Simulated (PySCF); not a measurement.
## Two-component Hartree-Fock for Th⁸⁷⁺ (thorium, charge +87)

Start: [He] 2s1; 2s1/2 filled at m_j = +1/2. Calculated with PySCF 2.14 in an uncontracted even-tempered set (16 s from 88 bohr⁻², ratio 2.4; 13 p from 110 bohr⁻², ratio 2.4; 5 d from 350 bohr⁻², ratio 2.6; 4 f from 530 bohr⁻², ratio 2.6): generalised Hartree-Fock with the X2C-1e Hamiltonian and a Gaussian nucleus; one run each with spin-orbit coupling (SO) switched off, then screened by Boettger's factors.

```tsv
spinor shell	electrons	ε, spin-free (eV)	ε, screened SO (eV)	weight of nominal j (screened SO)	rms radius, screened SO (bohr)
1s1/2	2	-122860.9	-122860.9	1.000	0.0157
2s1/2	1	-31177.0	-31177.0	1.000	0.0613
```

| quantity | spin-free | screened SO |
| --- | --- | --- |
| E (hartree) | -10295.22850 | -10295.22850 |
| M_J | 1/2 | 1/2 |
| ⟨J²⟩ | 0.750 | 0.750 |
| ⟨L²⟩ | 0.000 | 0.000 |
| ⟨S²⟩ | 0.750 | 0.750 |

Each row is a mean over spinors that exchange with the open shell spreads, by up to 106.32 eV (1s1/2).

Breit and QED terms are absent; they matter most for the inner s and p1/2 levels.

Densities and radii are taken from the X2C orbitals without a picture-change correction, which distorts them close to the nucleus.

Without spin-orbit coupling the j labels of p, d and f shells carry no meaning; the spin-free column gives the mean over the occupied spinors of each nl shell.
